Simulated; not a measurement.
`CC1=CC(C(F)(F)F)=[O+][Ti-]([CH3])([F])([Cl])[O]1` + `FB(F)O[SiH3]` → `CC1=CC(C(F)(F)F)=[O+][Ti-]([F])([F])([Cl])[O]1` + `CB(F)O[SiH3]`  (redistribution)

Program: an electronic-structure code. Geometries: PBE0-D4/def2-TZVP. ΔE: electronic, gas phase. CBS: MP2 limit from def2 TZ/QZ plus the TZ coupled-cluster correction, frozen cores. Functionals use def2-TZVPP. B3LYP here is the variant with VWN-RPA as its local correlation; programs differ in this. HSE06 is defined as in plane-wave codes. For Ti outer-core shells are correlated without core-valence functions, which leaves a few kJ/mol of doubt a bond. Scalar relativity is left out up to krypton. One conformer a species, not always the lowest.

Task: Is it downhill or uphill in electronic energy at CCSD(T)/CBS, and by how much? (An estimate is asked.)

Result: The calculation gave: Downhill: ΔE = -10.3 kcal/mol.

Task: What do these levels give: BLYP-D4, HSE06-D4, BHLYP-D4, CAM-B3LYP-D4, ωB97X-V, B3LYP, r2SCAN0, MP2/def2-SVP, CCSD/def2-TZVPP, CCSD(T)/def2-TZVPP, HF/def2-QZVPP, SCS-MP2/def2-QZVPP? (An estimate is asked.)

Result: the program gave: BLYP-D4 -15.2, HSE06-D4 -13.0, BHLYP-D4 -10.4, CAM-B3LYP-D4 -13.3, ωB97X-V -14.1, B3LYP -13.6, r2SCAN0 -12.3, MP2/def2-SVP -13.1, CCSD/def2-TZVPP -9.7, CCSD(T)/def2-TZVPP -11.1, HF/def2-QZVPP -10.1, SCS-MP2/def2-QZVPP -9.0 kcal/mol.

Largest T1 diagnostic among the species: 0.021, so the coupled-cluster value is less sure than usual.

At CCSD(T), def2-SVP lies −0.9 kcal/mol from the extrapolated value and def2-TZVPP −0.8 kcal/mol. From BLYP to BHLYP (50 % exact exchange), in def2-TZVPP and without D4, ΔE moves by +4.8 kcal/mol. Leaving LDA and LC-ωPBE aside and taking each functional with its dispersion term where it has one, the values, not all of them listed here, spread over 5.7 kcal/mol, from revPBE-D4 to BHLYP-D4.

Wall-clock times of runs on species here (8 to 21 atoms): BLYP-D4/def2-TZVPP single point (4 runs), 1.3 to 2.3 s each on 2 to 11 threads, plus one NVIDIA H100 GPU for 2 of the runs; CCSD(T)/def2-TZVPP single point (4 runs), 59 s to 2.6 min each on 2 to 11 threads, plus one NVIDIA H100 GPU for 2 of the runs. They ran on AMD EPYC 7R13 or Arm Neoverse V1 (where recorded). Some hosts were shared, so the times are rough. The program was a development build.
